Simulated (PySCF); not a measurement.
Compound: C₂H₁₀BOP.
Structure used (PBE0-D3(BJ)/def2-SVP), in Å, numbered top down from 1:
```
atom  x, y, z in Å
C1    -2.514    0.043    0.632
C2    -1.280   -0.732    0.227
O3    -0.183    0.130    0.162
B4     1.062   -0.480   -0.172
P5     2.425    0.963   -0.063
H6    -3.394   -0.616    0.687
H7    -2.722    0.842   -0.096
H8    -2.367    0.512    1.616
H9    -1.090   -1.550    0.954
H10   -1.447   -1.224   -0.754
H11    1.544   -1.283    0.636
H12    1.234   -0.848   -1.340
H13    2.658    1.616    1.173
H14    2.327    2.092   -0.914
H15    3.731    0.519   -0.373
```

Linear response at B3LYP/def2-SVPD (PySCF, frozen core in the response, non-relativistic). One conformer (not necessarily the lowest) at the PBE0-D3(BJ)/def2-SVP geometry, without solvent, vibrations or thermal averaging.

Static isotropic polarisability: 78.52 au (11.64 Å³), principal values 67.0, 72.5, 96.1 au.

(1) What is the polarisability at 1064 nm and at the sodium D line?

(2) What is the isotropic C6 coefficient between two such molecules, C6 = (3/π)∫α(iω)² dω?

(3) Which effective excitation energy ω̄ makes London's formula C6 = (3/4)α²ω̄ exact here?

(4) How anisotropic is the static polarisability, by Δα² = ½[(α1 − α2)² + (α2 − α3)² + (α3 − α1)²]?

(5) How many electrons N does the Slater–Kirkwood formula C6 = (3/4)·√N·α^(3/2) need to give this C6?

(6) The lowest 6 singlets have (eV, f): 5.31, 0.001; 5.38, 0.001; 5.76, 0.027; 6.04, 0.019; 6.59, 0.001; 6.63, 0.020. What share of the static polarisability do they carry in the sum over states α = Σ f/ω²?

(7) What n − 1 at the D line would an ideal gas of it have at 273.15 K and 1 atm (2.6868 × 10¹⁹ cm⁻³), by n − 1 = 2π·N·α′?

## Answers

(1) 79.30 au at 1064 nm (+1.0 %), 81.15 au at 589.3 nm (+3.3 %). The rise at 589.3 nm is 3.38 times that at 1064 nm; a pure ω² law gives 3.26. The lowest singlet lies at 234 nm, shorter than both wavelengths.

(2) 2320 au (Eh·bohr⁶) by a ten-point quadrature over imaginary frequencies, which is 1390 eV·Å⁶ or 134 J·nm⁶/mol.

(3) ω̄ = 4·C6/(3α²) = 0.502 Eh = 13.7 eV. A one-pole form α(ω) = α/(1 − ω²/ω̄²) fitted to the 1064 nm value gives 11.8 eV.

(4) Δα = 26.8 au, or 0.34 of the isotropic value.

(5) N = (4·C6/3)²/α³ = 19.8; the species has 50 electrons in all.

(6) 1.41 au, 1.8 % of α; the largest term, 0.60 au, is that of the state at 5.76 eV. Their oscillator strengths add up to 0.07. Higher states carry the rest.

(7) 20.30 × 10⁻⁴, a formal value whether or not that pressure can be reached.

Cost: the TDDFT B3LYP/def2-SVPD run behind this (15 atoms in its input) took 27 s (wall time) on one thread of Intel Xeon Platinum 8259CL, with a peak memory of 0.76 GiB. The host was shared, so the time is rough.
